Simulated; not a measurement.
All-electron atom: the seaborgium ion Sg3+ in [Xe] 4f14 5d10 5f14 6s1.5 6p6 6d3 7s0.5 (fractional occupations, a model configuration). Method: Dirac Kohn-Sham, LDA (Slater exchange, Perdew-Zunger correlation), spin-unpolarised, spherical densities, finite nucleus; open shells fill j = l - 1/2 first; Fermi nuclear charge, rms radius 5.97 fm (estimated from 0.836 A^(1/3) + 0.57 fm); computed with a radial shooting solver on a logarithmic mesh with Libxc functionals.

Unscreened Slater integrals over Kohn-Sham orbitals (eV). Large and small components are both included. Empty in this configuration: 6d5/2.

integral           value
F0(7s1/2,7s1/2)   9.7025
F0(7s1/2,6d3/2)   10.810
G2(7s1/2,6d3/2)   3.7487
F0(7s1/2,5f7/2)   12.232
G3(7s1/2,5f7/2)  0.66129
F0(7s1/2,5f5/2)   12.261
G3(7s1/2,5f5/2)  0.63556
F0(7s1/2,6d5/2)   10.644
G2(7s1/2,6d5/2)   4.1032
F0(6d3/2,6d3/2)   12.993
F2(6d3/2,6d3/2)   6.9787
F0(6d3/2,5f7/2)   16.058
F2(6d3/2,5f7/2)   5.0803
G3(6d3/2,5f7/2)   1.8530
G5(6d3/2,5f7/2)   1.4436
F0(6d3/2,5f5/2)   16.114
F2(6d3/2,5f5/2)   4.9574
G1(6d3/2,5f5/2)   2.0712
G3(6d3/2,5f5/2)   1.7280
F0(6d3/2,6d5/2)   12.647
F2(6d3/2,6d5/2)   6.7809
G2(6d3/2,6d5/2)   6.7551
G4(6d3/2,6d5/2)   4.5323
F0(5f7/2,5f7/2)   28.335
F2(5f7/2,5f7/2)   14.258
F4(5f7/2,5f7/2)   9.4123
F6(5f7/2,5f7/2)   6.9548
F0(5f7/2,5f5/2)   28.703
F2(5f7/2,5f5/2)   14.442
F4(5f7/2,5f5/2)   9.5370
G2(5f7/2,5f5/2)   14.408
G4(5f7/2,5f5/2)   9.5183
G6(5f7/2,5f5/2)   7.0357
F0(5f7/2,6d5/2)   15.331
F2(5f7/2,6d5/2)   4.5831
F4(5f7/2,6d5/2)   2.3003
G1(5f7/2,6d5/2)   1.8459
G3(5f7/2,6d5/2)   1.5553
G5(5f7/2,6d5/2)   1.2229
F0(5f5/2,5f5/2)   29.087
F2(5f5/2,5f5/2)   14.646
F4(5f5/2,5f5/2)   9.6796
F0(5f5/2,6d5/2)   15.379
F2(5f5/2,6d5/2)   4.4663
F4(5f5/2,6d5/2)   2.2090
G1(5f5/2,6d5/2)   1.6805
G3(5f5/2,6d5/2)   1.4472
G5(5f5/2,6d5/2)   1.1461
F0(6d5/2,6d5/2)   12.334
F2(6d5/2,6d5/2)   6.6352
F4(6d5/2,6d5/2)   4.4501

The run behind this needed 0.23 s on one thread (processor not recorded).
